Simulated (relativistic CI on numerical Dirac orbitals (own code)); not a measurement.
## Radial parameters of At⁷⁵⁺

Computed by Dirac-Coulomb-Breit CI, orbitals from a KLI potential per configuration, a model potential for QED, unscaled Slater integrals (own radial code, finite nucleus).

Slater integrals F^k, G^k are unscaled and averaged over j, outside the closed core 1s2; ζ comes from projecting the Hamiltonian with its Breit term on Σ l·s of the shell.

- 2s²2p⁵3s: ζ(2p) = 1.4287e+07, G^1(2p,3s) = 180450 cm⁻¹; <r>(2p) = 0.05678, <r^2>(2p) = 0.003965, <r>(3s) = 0.1506, <r^2>(3s) = 0.02601 (bohr units).
- 2s²2p⁵3p: ζ(2p) = 1.4286e+07, F^2(2p,3p) = 467630, G^0(2p,3p) = 192320, G^2(2p,3p) = 205850, ζ(3p) = 3.9919e+06 cm⁻¹; <r>(2p) = 0.0568, <r^2>(2p) = 0.003968, <r>(3p) = 0.1488, <r^2>(3p) = 0.02577 (bohr units).
- 2s²2p⁵3d: ζ(2p) = 1.4297e+07, F^2(2p,3d) = 593190, G^1(2p,3d) = 555240, G^3(2p,3d) = 320730, ζ(3d) = 541490 cm⁻¹; <r>(2p) = 0.0568, <r^2>(2p) = 0.003968, <r>(3d) = 0.1321, <r^2>(3d) = 0.02007 (bohr units).

Averages of the first 10 configurations, taken without configuration mixing, which lowers the lowest level and can move excited configurations by several eV; other configurations of the list can lie among them:

| Configuration | Parity | States | Average energy above the lowest level (eV) |
| --- | --- | --- | --- |
| 2s²2p⁶ | even | 1 | 1.1 |
| 2s²2p⁵3s | odd | 12 | 11897.1 |
| 2s²2p⁵3p | even | 36 | 12579.4 |
| 2s²2p⁵3d | odd | 60 | 13125.3 |
| 2s2p⁶3s | even | 4 | 14284.1 |
| 2s2p⁶3p | odd | 12 | 14958.8 |
| 2s2p⁶3d | even | 20 | 15504.8 |
| 2s²2p⁵4s | odd | 12 | 16558.6 |
| 2s²2p⁵4p | even | 36 | 16838.7 |
| 2s²2p⁵4d | odd | 60 | 17058.9 |

The run behind this took 0.42 s on one thread (processor not recorded).
